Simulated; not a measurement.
Q: No4+, configuration [Rn] 5f12. Method: scalar-relativistic Kohn-Sham, BLYP, spin-polarised, spherical densities, finite nucleus; open shells are filled with parallel spins first (spin-orbit coupling, left out, can overturn this in heavy ions); Fermi nuclear charge, rms radius 5.9 fm (estimated from 0.836 A^(1/3) + 0.57 fm); computed with a radial shooting solver on a logarithmic mesh with Libxc functionals. Some entries of the table are withheld. Estimate them.

| orbital | occ. | eigenvalue (eV) | <r^2> (bohr^2) | <1/r> (bohr^-1) |
|---|---|---|---|---|
| 1s down | 1 | -149999.5 | 0.0001927 | 149.8 |
| 1s up | 1 | -149999.5 | 0.0001927 | 149.8 |
| 2s up | 1 | -29265.74 | 0.002838 | 35.39 |
| 2s down | 1 | -29265.73 | 0.002838 | 35.39 |
| 2p up | 3 | -23309.40 | 0.002706 | 27.63 |
| 2p down | 3 | -23309.38 | 0.002706 | 27.63 |
| 3s up | 1 | -7658.853 | 0.01824 | 12.89 |
| 3s down | 1 | -7658.518 | 0.01824 | 12.89 |
| 3p up | 3 | -6043.043 | 0.02051 | 10.75 |
| 3p down | 3 | -6042.682 | 0.02051 | 10.75 |
| 3d up | 5 | -4859.301 | 0.01727 | 9.833 |
| 3d down | 5 | -4859.013 | 0.01727 | 9.833 |
| 4s up | 1 | -2097.061 | 0.08242 | 5.651 |
| 4s down | 1 | -2096.847 | 0.08242 | 5.651 |
| 4p up | 3 | -1571.617 | 0.09940 | 4.814 |
| 4p down | 3 | -1571.441 | 0.09939 | 4.814 |
| 4d up | 5 | -1120.538 | 0.1073 | 4.337 |
| 4d down | 5 | -1120.339 | 0.1073 | 4.337 |
| 4f up | 7 | -670.3196 | 0.1005 | 3.997 |
| 4f down | 7 | -670.0010 | 0.1005 | 3.997 |
| 5s up | 1 | -523.2721 | 0.3324 | 2.629 |
| 5s down | 1 | -522.3013 | 0.3320 | 2.632 |
| 5p up | 3 | -353.5198 | 0.4318 | 2.221 |
| 5p down | 3 | -352.3032 | 0.4314 | 2.223 |
| 5d up | 5 | -197.2330 | 0.5766 | 1.872 |
| 5d down | 5 | -195.8745 | 0.5764 | 1.874 |
| 6s up | 1 | (1) | 1.544 | 1.134 |
| 6s down | 1 | (2) | 1.553 | 1.130 |
| 6p up | 3 | -69.7469 | 2.395 | 0.8848 |
| 6p down | 3 | -69.0298 | 2.417 | 0.8799 |
| 5f up | 7 | -54.3512 | 1.127 | 1.353 |
| 5f down | 5 | -53.0753 | 1.142 | 1.348 |

A: 
(1) 6s up eigenvalue (eV): -110.7718
(2) 6s down eigenvalue (eV): -109.7189

Timing: the run behind this took 0.37 s (wall time) on one thread (processor not recorded).
